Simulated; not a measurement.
The protactinium ion Pa+, 90 electrons, occupied as [Rn] 5f2 7s2.

Method: Dirac Kohn-Sham, PBEsol, spin-unpolarised, spherical densities, finite nucleus; open shells fill j = l - 1/2 first; Fermi nuclear charge, rms radius 5.6995 fm; computed with a radial shooting solver on a logarithmic mesh with Libxc functionals.

Energy parts (eV):
part                       energy
total                  -742312.47
kinetic                 902547.92
electron-nucleus      -1909294.70
Hartree                 277002.46
exchange-correlation    -12568.14

Orbitals (lengths in bohr, moments of r in powers of bohr; <r^-3> diverges for s and p1/2; r(max) is where P^2 peaks):
orbital  occ.  eigenvalue (eV)  <r^-3>    r(max)
1s1/2       2        -112599.7       -  0.008293
2s1/2       2        -20949.73       -   0.04940
2p1/2       2        -20215.50       -   0.03533
2p3/2       4        -16592.42   33940   0.04413
3s1/2       2        -5272.807       -    0.1393
3p1/2       2        -4934.412       -    0.1290
3p3/2       4        -4102.209    8377    0.1465
3d3/2       4        -3556.102    1489    0.1128
3d5/2       6        -3386.166    1153    0.1174
4s1/2       2        -1337.787       -    0.3103
4p1/2       2        -1185.023       -    0.3063
4p3/2       4        -969.2129    2194    0.3405
4d3/2       4        -723.0815   364.9    0.3284
4d5/2       6        -683.2530   275.1    0.3383
4f5/2       6        -359.9877   67.25    0.2886
4f7/2       8        -349.7206   63.02    0.2930
5s1/2       2        -299.7947       -    0.6475
5p1/2       2        -240.9041       -    0.6670
5p3/2       4        -190.5935   509.4    0.7391
5d3/2       4        -104.0886   69.13    0.8028
5d5/2       6         -96.6766   51.38    0.8269
6s1/2       2         -52.5826       -     1.387
6p1/2       2         -35.6871       -     1.516
6p3/2       4         -27.4183   80.75     1.708
7s1/2       2          -9.7591       -     3.375
5f5/2       2          -9.7169   5.003     1.104
5f7/2       0          -9.0007   4.536     1.127

The highest occupied level is 5f5/2 at -9.717 eV. The electron density at the nucleus is 5.715e+06 e/bohr^3. Summed over all electrons, <r^2> = 85.08 bohr^2, which gives a Langevin (diamagnetic) susceptibility term of -67.4 x 10^-6 cm^3/mol.

The calculation behind this took 0.19 s on one thread of Arm Neoverse V2. The host was shared, so the time is rough.
